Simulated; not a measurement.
A set of 12 reactions (atomization), with CCSD(T)/CBS values in kJ/mol:

```csv
reaction,ΔE
`C=CCOB(O)O` → B• + 3 C• + 7 H• + 3 O•,6101.4
`N=CC(O)=C[SiH3]` → 3 C• + 7 H• + N• + O• + Si•,5033.4
`CBOC=[Se]` → B• + 2 C• + 5 H• + O• + Se•,3864.5
`FC1CO1` → 2 C• + F• + 3 H• + O•,2779.0
`N[SiH2]C(F)[SiH3]` → C• + F• + 8 H• + N• + 2 Si•,4318.6
`ClB(Cl)I` → B• + 2 Cl• + I•,1222.1
`BN(C)C` → B• + 2 C• + 8 H• + N•,4506.0
`[CH3][SbH2]` → C• + 5 H• + Sb•,2081.8
`[ZnH][SiH]1N[SiH2]1` → 5 H• + N• + 2 Si• + Zn (atom),2439.3
`NB1N=CS1` → B• + C• + 3 H• + 2 N• + S•,3236.3
`O=C1C[SiH]1[SiH3]` → 2 C• + 6 H• + O• + 2 Si•,3896.2
`[CH3][Al]([NH2])[C](=N)F` → Al• + 2 C• + F• + 6 H• + 2 N•,4499.3
```

Gas-phase electronic energies from the program, PBE0-D4/def2-TZVP geometries. CCSD(T)/CBS adds triple-zeta CCSD(T) − MP2 to the extrapolated MP2 energy (def2 sets, frozen cores). This one scheme is used for every species, atoms too. DFT in def2-TZVPP. B3LYP here is the variant with VWN-RPA as its local correlation; programs differ in this. Open shells (•) are unrestricted, without spin–orbit coupling. Spin–orbit coupling would lower the free atoms: a little for Al, B, C, Cl, F, O, S, Si; clearly for Se; strongly for I. def2 core potentials past Kr. Bonds to I, Sb, Se, Zn are less sure, by a few kJ/mol each and by 10 to 20 or more in all where they break to atoms, as the def2 sets lack core-valence functions. Scalar relativity is left out up to krypton. One conformer a species, not always the lowest.

Give the mean, mean absolute and largest difference (level minus CCSD(T)/CBS, kJ/mol) for: PBE-D4, r2SCAN-D4, B3LYP-D4, ωB97X-V, B2PLYP, PBE0, B3LYP, HF/def2-TZVPP, MP2/def2-TZVPP, CCSD(T)/def2-TZVPP, HF/def2-QZVPP, SCS-MP2/def2-QZVPP, HF/CBS(def2), MP2/CBS(def2). (An estimate is asked.)

The program gave:
```
             level     mean  mean absolute  largest
            PBE-D4     97.9           97.9    178.0
         r2SCAN-D4     18.0           23.3     36.8
          B3LYP-D4      8.4           14.8     38.4
           ωB97X-V     18.8           19.8     43.9
            B2PLYP    -33.6           33.6    -59.8
              PBE0     -1.0           21.2    -61.4
             B3LYP    -23.9           26.3    -46.8
     HF/def2-TZVPP  -1057.9         1057.9  -1641.6
    MP2/def2-TZVPP    -35.5           45.7    -99.9
CCSD(T)/def2-TZVPP   -102.7          102.7   -152.6
     HF/def2-QZVPP  -1052.1         1052.1  -1634.1
SCS-MP2/def2-QZVPP     14.9           19.2     41.2
      HF/CBS(def2)  -1051.2         1051.2  -1633.0
     MP2/CBS(def2)     67.2           73.3    157.3
```

The largest T1 diagnostic in the set is 0.018, for Al• (customary mark 0.045).

CCSD(T)/CBS is a level of theory with its own doubt, and the functionals carry their triple-zeta basis error, so these figures describe this set and don't rank the functionals.

Wall times of runs on species here (4 to 14 atoms): PBE-D4/def2-TZVPP single point (12 runs), 1.3 to 6.5 s each on 2 to 4 threads, plus one NVIDIA H100 GPU for one of the runs; r2SCAN-D4/def2-TZVPP single point (12 runs), 2 to 10 s each on 2 to 4 threads, plus one NVIDIA H100 GPU for one of the runs; B3LYP-D4/def2-TZVPP single point (12 runs), 2.3 to 9.5 s each on 2 to 4 threads, plus one NVIDIA H100 GPU for one of the runs; MP2/def2-QZVPP single point (11 runs), 4.1 to 55 s each on 2 to 4 threads, plus one NVIDIA H100 GPU for one of the runs; PBE0-D4/def2-TZVP relaxation (12 runs), 7 to 78 s each on 2 to 4 threads, plus one NVIDIA H100 GPU for one of the runs; PBE0-D4/def2-TZVP vibrational analysis (9 runs), 37 s to 5 min each on 2 to 4 threads. They ran on various AMD EPYC, Arm Neoverse and Intel Xeon processors (where recorded). Some hosts and some GPUs were shared with other jobs. The program was a development build.
